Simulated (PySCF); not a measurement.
## Computed and published core binding energies of `CCCCCCCCO`

Measured values to reproduce (core binding energies): O 1s of O9 538.51 eV [1]. Sources and the comparison follow the method.

Species: C8H18O.
Structure used (PBE0-D3(BJ)/def2-SVP), in Å, numbered top down from 1:
```xyz
27
C8H18O angstrom
C      4.5607   -0.4805    0.1630
C      3.2260    0.1594    0.5099
C      2.0408   -0.4932   -0.1880
C      0.6996    0.1377    0.1563
C     -0.4842   -0.5139   -0.5432
C     -1.8233    0.1171   -0.1939
C     -3.0106   -0.5356   -0.8852
C     -4.3285    0.1781   -0.6288
O     -4.3228    1.5186   -1.0468
H      4.7616   -0.4237   -0.9191
H      4.5774   -1.5464    0.4425
H      5.3969    0.0120    0.6821
H      3.2506    1.2331    0.2524
H      3.0680    0.1205    1.6024
H      2.1940   -0.4521   -1.2822
H      2.0151   -1.5689    0.0661
H      0.7244    1.2132   -0.0971
H      0.5453    0.0955    1.2499
H     -0.5073   -1.5911   -0.2955
H     -0.3323   -0.4662   -1.6373
H     -1.9754    0.0775    0.9001
H     -1.8134    1.1894   -0.4522
H     -3.1076   -1.5896   -0.5698
H     -2.8295   -0.5693   -1.9772
H     -4.5347    0.1992    0.4541
H     -5.1577   -0.3905   -1.0963
H     -4.1536    1.5309   -1.9948
```

Method used: delta-SCF UKS SCAN, pcX-2 on the ionised atom, pcseg-1 elsewhere, spin-free X2C (PySCF). Each binding energy is the total energy of the core-ionised species, with the hole localised on one atom, minus that of the ground state; both are solved self-consistently, so orbital relaxation is included.

| atom | environment | level | this calculation (eV) | reference (eV) | difference (eV) | source |
| --- | --- | --- | --- | --- | --- | --- |
| O9 | alcohol oxygen | O 1s | 538.64 | 538.51 | +0.13 | [1] |

[1] measured, gas; Abu-samha, Wang, Carroll, Saethre, Boerve, Phys. Chem. Chem. Phys. 2026 (oxygen 1s photoelectron spectroscopy of gaseous alcohols) Note: vertical.

Q: How well does this level of theory reproduce the measurements here?

A: The one measured value differs by +0.13 eV, too little evidence for a typical error. The calculation is vertical and has no vibrational structure, and measured positions depend on the energy calibration.

Q: What does the calculation give for the levels without a reference value here?

A: C1 C 1s 290.46 eV; C2 C 1s 290.39 eV; C3 C 1s 290.25 eV; C4 C 1s 290.23 eV; C5 C 1s 290.27 eV; C6 C 1s 290.24 eV; C7 C 1s 290.49 eV; C8 C 1s 292.01 eV.

Lowest listed C 1s: C4, bonded to 2 C and 2 H. Highest, 1.78 eV above it: C8, bonded to O, C and 2 H. The widest gap between neighbouring values is 1.52 eV, between 290.49 and 292.01 eV. The values 290.23, 290.24, 290.25 and 290.27 eV; the values 290.46 and 290.49 eV lie too close for their order to be trusted.

One conformer (not necessarily the lowest) at the PBE0-D3(BJ)/def2-SVP geometry, without solvent, vibrations or thermal averaging.

On one thread of an Arm Neoverse V1, no GPU, shared host, this took 2.9 min.
